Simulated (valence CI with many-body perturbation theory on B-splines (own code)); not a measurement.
## Energy levels of Rn LXIV

Level of theory: configuration interaction combined with many-body perturbation theory (CI+MBPT): five valence electrons over a frozen Dirac-Fock core [Ar], radial functions for each j: 7 s, 7 p, 8 d, 6 f, 4 g, 1 h, with the one-electron correlation potential Σ1, the two-electron term Σ2, the three-electron term Σ3, Breit, model QED; selected CI, second order for the rest, scaled by the run's own slope (own B-spline code, finite nucleus).

No measured spectrum was set against this ion. As an estimate, large intervals hold to a few tenths of a per cent, small ones and those within an open d or f shell to about a per cent. Among the levels kept, up to 500 cm⁻¹ of a level comes from second order outside the variational space, and about a tenth of that is noise between levels of different J, which matters for small intervals. The list stops below the first excitations out of the core. Only levels of the ground parity were solved; by the run's estimate the other parity begins above the list, which can be wrong where configurations are misplaced.

Levels 1 to 21 of 21, with energies above the lowest level, (3d3/2^4 3d5/2) J=5/2. "Leading %" is the weight of the configuration and term that name the level; weights of strongly mixed levels are sums over their largest components and can fall short, so below about 35 % the name and the second component can differ from the true leading terms, or belong to a minority configuration. In the jj column 3d3/2^4 stands for four electrons in 3d with j = 3/2. Lifetimes count E1, E2, E3, M1 and M2 decay at the calculated energies, and are blank where another channel may lead or the interval is too uncertain; long ones can be off by a factor of two.

```tsv
No.	Configuration	Term	J	E (cm⁻¹)	Leading %	g	Lifetime	Second component	Leading jj
1	3d5	2D	5/2	0	28	1.230		23 % 3d5 4P	3d3/2^4 3d5/2 (99 %)
2	3d5	6S	5/2	1047600	30	1.313	29.3 ns	23 % 3d5 4P	3d3/2^3 3d5/2^2 (98 %)
3	3d5	4G	7/2	1153800	30	1.157	67.9 ns	27 % 3d5 2F	3d3/2^3 3d5/2^2 (100 %)
4	3d5	2H	11/2	1159800	47	1.085		29 % 3d5 4G	3d3/2^3 3d5/2^2 (100 %)
5	3d5	4D	3/2	1177900	37	1.113	31.3 ns	26 % 3d5 4P	3d3/2^3 3d5/2^2 (100 %)
6	3d5	2G	9/2	1222000	36	1.121	123 μs	23 % 3d5 4F	3d3/2^3 3d5/2^2 (99 %)
7	3d5	2D	5/2	1265000	40	1.117	3.00 μs	22 % 3d5 2F	3d3/2^3 3d5/2^2 (98 %)
8	3d5	2F	7/2	1304800	39	1.057	1.03 μs	36 % 3d5 2G	3d3/2^3 3d5/2^2 (99 %)
9	3d5	2S	1/2	1316100	36	1.723	16.9 μs	34 % 3d5 4P	3d3/2^3 3d5/2^2 (97 %)
10	3d5	2D	3/2	1494800	66	0.803	549 ns	16 % 3d5 4F	3d3/2^3 3d5/2^2 (97 %)
11	3d5	6S	5/2	2189900	39	1.326	15.5 ns	26 % 3d5 4G	3d3/2^2 3d5/2^3 (98 %)
12	3d5	4G	11/2	2273400	51	1.086	40.2 ns	48 % 3d5 2I	3d3/2^2 3d5/2^3 (100 %)
13	3d5	4D	7/2	2276700	52	1.203	26.9 ns	43 % 3d5 4G	3d3/2^2 3d5/2^3 (100 %)
14	3d5	4G	9/2	2295400	65	1.135	40.2 ns	34 % 3d5 2G	3d3/2^2 3d5/2^3 (99 %)
15	3d5	2I	13/2	2317300	100	1.060	213 ns		3d3/2^2 3d5/2^3 (100 %)
16	3d5	4D	1/2	2355700	79	0.405	21.4 ns	19 % 3d5 2S	3d3/2^2 3d5/2^3 (99 %)
17	3d5	4P	3/2	2365600	54	1.150	16.8 ns	36 % 3d5 4F	3d3/2^2 3d5/2^3 (99 %)
18	3d5	2F	5/2	2371400	42	1.017	29.5 ns	34 % 3d5 4D	3d3/2^2 3d5/2^3 (99 %)
19	3d5	2H	9/2	2420300	54	1.090	27.1 ns	46 % 3d5 4F	3d3/2^2 3d5/2^3 (100 %)
20	3d5	2G	7/2	2443300	61	0.974	83.2 ns	36 % 3d5 2F	3d3/2^2 3d5/2^3 (100 %)
21	3d5	2D	3/2	2467100	82	0.856	64.4 ns	17 % 3d5 4D	3d3/2^2 3d5/2^3 (97 %)
```

The ionisation energy to 3d4 3P_0 of the next ion comes out as 6964.3 eV (NIST: 6964 ± 19 eV (theoretical)). All 21 levels together are meant to be complete up to 2469600 cm⁻¹.

Cost: the calculation behind this took 44 s of wall time on one thread of Arm Neoverse V1. The host was shared, so the time is rough.
